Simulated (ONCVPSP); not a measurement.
**Po: ONCV pseudisation with BLYP, fully relativistic reference atom.**

* Element: Po (Z = 84)
* Generator: ONCVPSP 4.0.1
* Type: optimised norm-conserving Vanderbilt (ONCV)
* Functional: BLYP
* Relativity: fully relativistic
* Frozen core: [Xe] 4f14 5d10
* Valence charge: 6
* Reference configuration: 6s2 6p3 (charge +1)
* Partial waves: 6s: rc 1.60 bohr, ncon 4, nbas 9, qcut 3.7 1/bohr, 3 projectors, debl 2.9 Ha; 6p: rc 2.00 bohr, ncon 5, nbas 8, qcut 3.6 1/bohr, 2 projectors, debl 3.4 Ha; d scattering state at 0.08 Ha: rc 1.75 bohr, ncon 4, nbas 8, qcut 5.3 1/bohr, 2 projectors, debl 1.8 Ha
* Local potential: polynomial inside 1.15 bohr (lpopt 5, dvloc0 0 Ha)
* Core correction: none

Open shells are filled in proportion to 2j + 1.

Question: Does the generator finish with these settings?

Answer: No. ONCVPSP 4.0.1 stopped with "ERROR pspot: first pseudo wave function has node, program will stop": the optimised pseudo-wave of the first projector has a node, so the radial equation cannot be inverted for a potential. It happened in the s channel.

Run time: the ONCVPSP run behind this lasted 0.28 s of wall time on one thread (processor not recorded).
